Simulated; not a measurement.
Es79+, configuration [Ne] 3s1 3p6 3d2 4d1 (not the ground configuration). All-electron calculation, Dirac Kohn-Sham, HCTH/407, spin-unpolarised, spherical densities, finite nucleus; open shells are shared between the two j in proportion to 2j + 1; Fermi nuclear charge, rms radius 5.85 fm (estimated from 0.836 A^(1/3) + 0.57 fm). Program: a radial shooting solver on a logarithmic mesh with Libxc functionals.

Normalised radial functions P(r) = r R(r) (large component), r in bohr:

| r | 3d3/2 | 4p1/2 |
|---|---|---|
| 0.0006419 | 0.0002 | 0.0699 |
| 0.0007237 | 0.0003 | 0.0773 |
| 0.0008095 | 0.0003 | 0.0850 |
| 0.0009127 | 0.0004 | 0.0942 |
| 0.001021 | 0.0005 | 0.1037 |
| 0.001151 | 0.0007 | 0.1150 |
| 0.001287 | 0.0008 | 0.1267 |
| 0.001452 | 0.0011 | 0.1409 |
| 0.001637 | 0.0014 | 0.1567 |
| 0.001831 | 0.0018 | 0.1734 |
| 0.002064 | 0.0023 | 0.1934 |
| 0.002309 | 0.0029 | 0.2143 |
| 0.002603 | 0.0038 | 0.2396 |
| 0.002911 | 0.0049 | 0.2662 |
| 0.003283 | 0.0064 | 0.2981 |
| 0.003672 | 0.0083 | 0.3315 |
| 0.00414 | 0.0108 | 0.3717 |
| 0.004668 | 0.0143 | 0.4166 |
| 0.005221 | 0.0185 | 0.4632 |
| 0.005886 | 0.0243 | 0.5182 |
| 0.006584 | 0.0315 | 0.5745 |
| 0.007423 | 0.0416 | 0.6400 |
| 0.008303 | 0.0539 | 0.7054 |
| 0.009362 | 0.0711 | 0.7793 |
| 0.01047 | 0.0920 | 0.8504 |
| 0.01181 | 0.1209 | 0.9268 |
| 0.01331 | 0.1585 | 1.0000 |
| 0.01489 | 0.2033 | 1.0617 |
| 0.01679 | 0.2645 | 1.1153 |
| 0.01878 | 0.3364 | 1.1476 |
| 0.02117 | 0.4325 | 1.1554 |
| 0.02368 | 0.5432 | 1.1296 |
| 0.0267 | 0.6876 | 1.0574 |
| 0.02986 | 0.8490 | 0.9404 |
| 0.03367 | 1.0524 | 0.7552 |
| 0.03796 | 1.2874 | 0.5044 |
| 0.04246 | 1.5329 | 0.2134 |
| 0.04788 | 1.8178 | -0.1488 |
| 0.05355 | 2.0948 | -0.5152 |
| 0.06038 | 2.3880 | -0.9062 |
| 0.06753 | 2.6402 | -1.2305 |
| 0.07614 | 2.8634 | -1.4834 |
| 0.08517 | 3.0047 | -1.5828 |
| 0.09603 | 3.0604 | -1.4966 |
| 0.1083 | 2.9988 | -1.1836 |
| 0.1211 | 2.8292 | -0.6911 |
| 0.1365 | 2.5354 | 0.0060 |
| 0.1527 | 2.1783 | 0.7363 |
| 0.1722 | 1.7439 | 1.4879 |
| 0.1926 | 1.3311 | 2.0476 |
| 0.2172 | 0.9245 | 2.3954 |
| 0.2429 | 0.6082 | 2.4415 |
| 0.2739 | 0.3533 | 2.2124 |
| 0.3088 | 0.1838 | 1.7808 |
| 0.3454 | 0.0894 | 1.3047 |
| 0.3894 | 0.0361 | 0.8272 |
| 0.4356 | 0.0134 | 0.4782 |
| 0.4911 | 0.0039 | 0.2300 |
| 0.5493 | 0.0010 | 0.1001 |
| 0.6193 | 0.0002 | 0.0344 |
| 0.6927 | 0.0000 | 0.0106 |
| 0.781 | 0.0000 | 0.0024 |

3d3/2: eigenvalue -10805.5 eV, 0 radial nodes, <r> = 0.113 bohr, 90 % of the charge inside 0.174 bohr. 4p1/2 (empty): eigenvalue -6605.2 eV, 2 radial nodes at r = 0.0457, 0.136 bohr, <r> = 0.232 bohr, 90 % of the charge inside 0.334 bohr.

The calculation behind this took 0.14 s (wall time) on one thread (processor not recorded).
